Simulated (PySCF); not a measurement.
One of the candidates below gave these computed data.

All candidates are C7H10.

| technique | computed result |
| --- | --- |
| 1H NMR | chemical shifts (computed TMS as zero) by class: 6.40 (1 H), 6.27 (1 H), 6.13 (1 H), 5.71 (1 H), 5.45 (1 H), 5.20 (1 H), 5.16 (1 H), 1.87 (3 H) ppm [GIAO CAM-B3LYP/pcSseg-1] |
| Triplet | lowest triplet excitation (Tamm–Dancoff): 3.00 eV [TDA wB97X-D/def2-SVPD] |
| Couplings | largest of the computed one-bond spin–spin couplings (means over like bonds): 13C–1H +168.9, 13C–1H +168.9, 13C–1H +168.6, 13C–1H +167.6, 13C–1H +161.0, 13C–1H +160.1, 13C–1H +158.7, 13C–1H +132.9 (×3) Hz [B3LYP/pcJ-1, spin–dipole term left out] |
| 13C NMR | chemical shifts (computed TMS as zero) by class: 154.8 (1 C), 148.3 (1 C), 141.0 (1 C), 139.7 (1 C), 127.2 (1 C), 127.0 (1 C), 21.1 (1 C) ppm [GIAO CAM-B3LYP/pcSseg-1] |
| UV, first state | lowest singlet excitation: 5.28 eV (235 nm, f = 0.418) [TDDFT wB97X-D/def2-SVPD] |
| Dipole | 0.54 D [wB97X-D/def2-SVPD] |
| Rotational structure | rotational constants A, B, C: 3.921, 1.775, 1.254 GHz [PBE0-D3(BJ)/def2-SVP] |
| Polarisability | 92.7 au [wB97X-D/def2-SVPD] |
| Valence photoelectron | vertical ionisation energy: 8.14 eV [ΔSCF wB97X-D/def2-SVPD] |

Gas-phase values; electronic properties from PySCF, density fitting. Levels stand in brackets. Geometry: PBE0-D3(BJ)/def2-SVP, one conformer, isolated molecule. Each NMR value is the plain mean over a class of atoms that symmetry, rotation or inversion makes alike.

Task: Which candidate is it?
A. `C=CC(C=C)=CC`
B. `C=CC(=C)/C=C/C`
C. `CC1=CCC=CC1`
D. `C=C1CC/C1=C/C`
E. `C=C/C=C/C(=C)C`

Result: B. It is `C=CC(=C)/C=C/C`. Numbering: `[CH2:1]=[CH:2][C:3](=[CH2:4])/[CH:5]=[CH:6]/[CH3:7]`. Its formula, C7H10, gives 3 degrees of unsaturation: 0 rings and 3 π bonds in the structure found. 7 carbons fall into 7 classes; from least to most shielded: fully substituted alkene carbon [C3] (154.8 ppm), alkene CH carbon [C2] (148.3 ppm), alkene CH carbon [C6] (141.0 ppm), alkene CH carbon [C5] (139.7 ppm), terminal =CH2 carbon [C4] (127.2 ppm), terminal =CH2 carbon [C1] (127.0 ppm), allylic carbon [C7] (21.1 ppm). Hydrogen classes from least to most shielded: 1 H on an alkene CH carbon, C2 (6.40 ppm), 1 H on an alkene CH carbon, C6 (6.27 ppm), 1 H on an alkene CH carbon, C5 (6.13 ppm), 1 H on a terminal =CH2 carbon, C1 (5.71 ppm), 1 H on a terminal =CH2 carbon, C1 (5.45 ppm), 1 H on a terminal =CH2 carbon, C4 (5.20 ppm), 1 H on a terminal =CH2 carbon, C4 (5.16 ppm), 3 H on an allylic carbon, C7 (1.87 ppm). The couplings run between: +168.9 Hz, terminal =CH2 carbon [C1] and its hydrogen; +168.9 Hz, terminal =CH2 carbon [C4] and its hydrogen; +168.6 Hz, terminal =CH2 carbon [C4] and its hydrogen; +167.6 Hz, terminal =CH2 carbon [C1] and its hydrogen; +161.0 Hz, alkene CH carbon [C2] and its hydrogen; +160.1 Hz, alkene CH carbon [C6] and its hydrogen; +158.7 Hz, alkene CH carbon [C5] and its hydrogen; +132.9 Hz, allylic carbon [C7] and its hydrogen (with 2 like pairs). The first electron is taken from the HOMO, whose largest Löwdin shares are 0.26 on a terminal =CH2 carbon, 0.16 on the fully substituted alkene carbon, 0.15 on an alkene CH carbon and 0.12 on an alkene CH carbon. The optimised geometry has point group C1 and is an asymmetric top.

The others, at the same levels:
- `C=C1CC/C1=C/C` fails: its computed 13C shifts are 160.4 (1 C), 148.9 (1 C), 132.3 (1 C), 116.1 (1 C), 28.4 (1 C), 27.7 (1 C), 16.3 (1 C) ppm, 1H shifts are 5.46 (1 H), 5.37 (1 H), 5.14 (1 H), 2.46 (2 H), 2.46 (2 H), 1.86 (3 H) ppm and static isotropic polarisability is 86.9 au (against 92.7 au).
- `C=CC(C=C)=CC` fails: its computed 13C shifts are 150.4 (1 C), 147.5 (1 C), 142.7 (1 C), 138.1 (1 C), 125.1 (1 C), 123.7 (1 C), 15.3 (1 C) ppm, 1H shifts are 6.84 (1 H), 6.59 (1 H), 5.84 (1 H), 5.56 (1 H), 5.41 (1 H), 5.35 (1 H), 5.22 (1 H), 1.89 (3 H) ppm and rotational constant A is 2.845 GHz (against 3.921 GHz).
- `CC1=CCC=CC1` fails: its computed 13C shifts are 141.6 (1 C), 135.1 (1 C), 134.8 (1 C), 129.2 (1 C), 32.8 (1 C), 29.6 (1 C), 25.6 (1 C) ppm, 1H shifts are 5.77 (1 H), 5.77 (1 H), 5.54 (1 H), 2.66 (2 H), 2.43 (2 H), 1.65 (3 H) ppm and lowest singlet excitation is 6.07 eV (204 nm, f = 0.004) (against 5.28 eV).
- `C=C/C=C/C(=C)C` fails: its computed 13C shifts are 153.4 (1 C), 149.1 (1 C), 146.9 (1 C), 139.7 (1 C), 128.3 (1 C), 127.4 (1 C), 20.1 (1 C) ppm, rotational constant A is 7.578 GHz (against 3.921 GHz) and smallest rotational constant is 1.028 GHz (against 1.254 GHz).

Each candidate is one conformer, not necessarily the lowest. Dipoles, sizes and rotational constants follow the conformer. The torsions of the flexible species, by atom-mapped SMILES:
- `[CH2:1]=[CH:2][C:3](=[CH2:4])/[CH:5]=[CH:6]/[CH3:7]`: C1–C2–C3–C4 -156°, C2–C3–C5–C6 24°
- `[CH2:1]=[CH:2][C:3]([CH:4]=[CH2:5])=[CH:6][CH3:7]`: C1–C2–C3–C4 10°, C2–C3–C4–C5 -139°
- `[CH2:1]=[CH:2]/[CH:3]=[CH:4]/[C:5](=[CH2:6])[CH3:7]`: C1–C2–C3–C4 180°, C3–C4–C5–C6 180°

Wall times with 17 atoms in the input: CAM-B3LYP/pcSseg-1 NMR shielding (5 runs), 21 to 25 s each; PBE0-D3(BJ)/def2-SVP geometry optimisation (3 runs), 40 to 71 s each; TDDFT wB97X-D/def2-SVPD (3 runs), 78 s to 1.9 min each; B3LYP/pcJ-1 indirect spin-spin coupling, 86 s. They ran on one thread (processor not recorded). This isn't a like-for-like benchmark.
